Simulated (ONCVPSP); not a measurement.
## Debugging a pseudopotential input (barium (Ba), ONCVPSP 4.0.1)

Command:

```bash
oncvpsp.x < Ba.dat > Ba.out
```

Input:

```
# ATOM AND REFERENCE CONFIGURATION
# atsym  z   nc   nv     iexc    psfile
  Ba 56.00    9    4        4      upf
#
#   n    l    f
    1    0    2.00
    2    0    2.00
    2    1    6.00
    3    0    2.00
    3    1    6.00
    3    2   10.00
    4    0    2.00
    4    1    6.00
    4    2   10.00
    5    0    2.00
    5    1    6.00
    5    2    1.00
    6    0    1.00
#
# PSEUDOPOTENTIAL AND OPTIMIZATION
# lmax
    2
#
#   l,   rc,      ep,       ncon, nbas, qcut
    0    3.00    0.00    4    9    3.10
    1    2.15    0.00    4    9    4.50
    2    3.45    0.00    3    8    5.50
#
# LOCAL POTENTIAL
# lloc, lpopt,  rc(5),   dvloc0
    4    4    1.55    0.00
#
# VANDERBILT-KLEINMAN-BYLANDER PROJECTORs
# l, nproj, debl
    0    2    1.20
    1    1    3.20
    2    2    0.90
#
# MODEL CORE CHARGE
# icmod, fcfact, rcfact
    4    0.40    0.00
#
# LOG DERIVATIVE ANALYSIS
# epsh1, epsh2, depsh
   -3.00    5.00    0.02
#
# OUTPUT GRID
# rlmax, drl
    1.00    0.01
#
# TEST CONFIGURATIONS
# ncnf
    4
# nvcnf
#   n    l    f
    4
    5    0    2.00
    5    1    6.00
    5    2    0.00
    6    0    2.00
#
    4
    5    0    2.00
    5    1    6.00
    5    2    0.00
    6    0    1.00
#
    4
    5    0    2.00
    5    1    6.00
    5    2    0.00
    6    0    0.00
#
    4
    5    0    1.00
    5    1    6.00
    5    2    0.00
    6    0    2.00
#
```

This is an input that runs to its end, with one change: rlmax set to 1 bohr. The unchanged file is no sound one. Note: no bound ghost flagged; GHOST(+) flagged for s at 38.6 eV.

Task: How does the run end?

Result: The program refuses the input: "test_data: must have rlmax>rcmax".

```
ONCVPSP  (Optimized Norm-Conservinng Vanderbilt PSeudopotential)
scalar-relativistic version 4.0.1

test_data: must have rlmax>rcmax
ERROR: test_data found   1 ERROR; stopping
```
